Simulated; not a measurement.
Species: Cf IV. Configuration: [Rn] 5f9.

Calculated with a radial shooting solver on a logarithmic mesh with Libxc functionals: non-relativistic Kohn-Sham, Tao-Mo meta-GGA, spin-polarised, spherical densities, point nucleus; open shells are filled with parallel spins first (spin-orbit coupling, left out, can overturn this in heavy ions); meta-GGA in the generalised Kohn-Sham scheme; relativity is left out, which matters for an element this heavy.

Energy parts (hartree):
| part | energy |
|---|---|
| total | -29817.9332 |
| kinetic | 29812.4605 |
| electron-nucleus | -70658.2299 |
| Hartree | 11507.7582 |
| exchange-correlation | -479.9221 |

Orbitals (lengths in bohr, moments of r in powers of bohr; r(max) is where P^2 peaks):
orbital,occ.,eigenvalue (hartree),<r^4>,<r>,r(max)
1s up,1,-4212.286,2.537e-07,0.01542,0.01024
1s down,1,-4212.286,2.537e-07,0.01542,0.01024
2s up,1,-740.6895,0.00003931,0.06439,0.05531
2s down,1,-740.6873,0.00003931,0.06439,0.05531
2p up,3,-717.9266,0.00002430,0.05427,0.04279
2p down,3,-717.9253,0.00002430,0.05427,0.04279
3s up,1,-191.2495,0.001239,0.1595,0.1489
3s down,1,-191.2144,0.001239,0.1595,0.1489
3p up,3,-180.0222,0.001069,0.1511,0.1393
3p down,3,-179.9903,0.001069,0.1511,0.1393
3d up,5,-159.2010,0.0006727,0.1305,0.1083
3d down,5,-159.1774,0.0006725,0.1305,0.1083
4s up,1,-50.53974,0.02280,0.3363,0.3219
4s down,1,-50.53035,0.02278,0.3363,0.3220
4p up,3,-45.24284,0.02316,0.3348,0.3181
4p down,3,-45.23147,0.02313,0.3347,0.3181
4d up,5,-35.38361,0.02326,0.3287,0.3047
4d down,5,-35.36730,0.02322,0.3286,0.3048
4f up,7,-21.63754,0.02165,0.3110,0.2552
4f down,7,-21.60921,0.02160,0.3109,0.2553
5s up,1,-11.84906,0.3773,0.6831,0.6513
5s down,1,-11.74340,0.3745,0.6818,0.6505
5p up,3,-9.71766,0.4471,0.7081,0.6679
5p down,3,-9.60559,0.4438,0.7066,0.6669
5d up,5,-5.95395,0.6878,0.7741,0.7075
5d down,5,-5.82954,0.6858,0.7726,0.7057
6s up,1,-2.40198,9.335,1.517,1.388
6s down,1,-2.32838,9.912,1.539,1.402
6p up,3,-1.79294,14.52,1.680,1.508
6p down,3,-1.73664,15.52,1.708,1.525
5f up,7,-1.54056,3.059,1.036,0.8275
5f down,2,-1.41461,3.404,1.052,0.8250

The highest occupied level is 5f down at -38.493 eV. The spin density at the nucleus is 1.226 e/bohr^3 (1s 0.004, 2s -0.355, 3s -1.218, 4s 0.154, 5s -3.139, 6s 5.780). Summed over all electrons, <r^2> = 51.49 bohr^2, which gives a Langevin (diamagnetic) susceptibility term of -40.8 x 10^-6 cm^3/mol. For comparison, the ionisation energy in NIST's Atomic Spectra Database is 37.7 eV (semi-empirical). In exact Kohn-Sham theory the highest level is minus the ionisation energy, but local and semilocal functionals leave it too shallow, through self-interaction and a potential that decays too fast; potentials with the right tail come closer. The electron density at the nucleus is 6.809e+05 e/bohr^3. Virial ratio -V/T = 2.00018.

The run behind this took 0.22 s (wall time) on one thread (processor not recorded).
